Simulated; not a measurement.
Effect of the nuclear size on the dubnium ion Db+, [Rn] 5f14 6d2 7s2. All-electron calculation, Dirac Kohn-Sham, BLYP, spin-unpolarised, spherical densities, finite nucleus; open shells are shared between the two j in proportion to 2j + 1; Fermi nuclear charge, rms radius 5.96 fm. Program: a radial shooting solver on a logarithmic mesh with Libxc functionals. The rms radius is varied about that value; shifts are against it.

rms radius (fm),total energy shift (eV),density at nucleus (e/bohr^3),1s1/2 shift (meV),2s1/2 shift (meV),6s1/2 shift (meV),6p1/2 shift (meV),7s1/2 shift (meV),6d5/2 shift (meV),7p1/2 (empty) shift (meV)
5.2805,-284,2.065e+07,-105000,-20500,-79.3,-3.76,-7.55,4.19,1.10
5.5665,-165,1.982e+07,-60900,-11900,-46.2,-2.20,-4.39,2.44,0.641
5.9599,0,1.879e+07,0.000,0.000,0.000,0.000,0.000,0.000,0.000
6.2221,112,1.816e+07,41100,8030,31.1,1.49,2.96,-1.65,-0.432
7.14,510,1.63e+07,188000,36700,142,6.90,13.5,-7.53,-1.97

Slopes of the eigenvalues against <r^2> in GHz/fm^2, as finite differences over the two radii next to the reference (eigenvalue slopes, not the field-shift constants of lines): 1s1/2 3190000, 2s1/2 624000, 6s1/2 2420, 6p1/2 115, 7s1/2 230, 6d5/2 -128, 7p1/2 (empty) -33.6.

Time and hardware: 5 timed runs behind this needed 0.25 to 0.41 s of wall time each (median 0.36 s), on one thread (processor not recorded).
